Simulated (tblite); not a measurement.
Species: C5H6OS (charge -1 and doublet state).
Numbering: `[OH:1][CH2:2][C-:3]1[CH:4][CH:5]=[CH:6][S:7]1` (hydrogens: H8 on O1; H9, H10 on C2; H11 on C4; H12 on C5; H13 on C6)
Bond orders are those of one Lewis drawing.

Computed with GFN2-xTB (tblite), gas phase: L-BFGS steps from a force-field or distance-geometry start until the largest atomic force falls under 0.01 eV/Å.

Geometry at step 21:
```
atom  x, y, z in Å
O1      2.1401    0.4436    0.8071
C2      1.7849   -0.4745   -0.2452
C3      0.3892   -0.3165   -0.7334
C4     -0.7309   -0.9013   -0.0956
C5     -1.8834   -0.1472   -0.1512
C6     -1.6927    1.1385   -0.6256
S7     -0.0661    1.3569   -1.2497
H8      1.5637    1.2050    0.6397
H9      1.9113   -1.4846    0.1651
H10     2.5149   -0.3336   -1.0648
H11    -0.6643   -1.8962    0.3275
H12    -2.8562   -0.4961    0.1659
H13    -2.4148    1.9065   -0.8188
```

Problem. What forces act on the atoms?

Solution. 
| atom | Fx (eV/Å) | Fy (eV/Å) | Fz (eV/Å) |
| --- | --- | --- | --- |
| O1 | -0.015 | 0.030 | -0.003 |
| C2 | -0.031 | -0.088 | -0.089 |
| C3 | 0.011 | 0.037 | 0.068 |
| C4 | 0.017 | -0.029 | 0.011 |
| C5 | -0.024 | -0.135 | -0.042 |
| C6 | 0.012 | 0.047 | -0.026 |
| S7 | 0.130 | 0.072 | 0.006 |
| H8 | 0.079 | -0.013 | 0.061 |
| H9 | 0.058 | 0.012 | -0.032 |
| H10 | -0.004 | 0.016 | 0.020 |
| H11 | -0.029 | 0.031 | 0.000 |
| H12 | -0.097 | -0.017 | 0.117 |
| H13 | -0.106 | 0.036 | -0.091 |

The largest, 0.15 eV/Å, acts on H12 (S7 within 3 % of it); the rms over all components is 0.058 eV/Å. The forces sum to zero within rounding, as they must for an isolated molecule in no field.

Problem. Give the force on H12 in Eh/bohr and in nN.

Solution. 0.153 eV/Å ÷ 51.422 = 0.00297 Eh/bohr, and 0.153 eV/Å × 1.602 = 0.25 nN.

Problem. How far is this geometry from the end of the optimisation?

Solution. 0.054 eV above it, and 0.243 Å rms away after alignment. The bonds farthest from their final lengths, with half the difference of the two atoms' forces along the bond (positive lengthens):

```tsv
bond	now (Å)	final (Å)	force along bond (eV/Å)
O1–C2	1.441	1.459	+0.07
C2–C3	1.487	1.470	-0.04
C3–S7	1.809	1.794	+0.01
C6–S7	1.756	1.769	+0.05
C3–C4	1.415	1.407	0.00
C5=C6	1.384	1.392	+0.08
```

The angle farthest from its final value is C2–C3–C4, 123.4° against 127.6°.

Of the 4 listed bonds off by 0.010 Å or more, this force points towards the final length in 3.

What follows is the cost of the whole relaxation. On an Arm Neoverse V1 with one thread, shared host with 32 logical CPUs at a one-minute load of 22, this took 0.46 s wall.
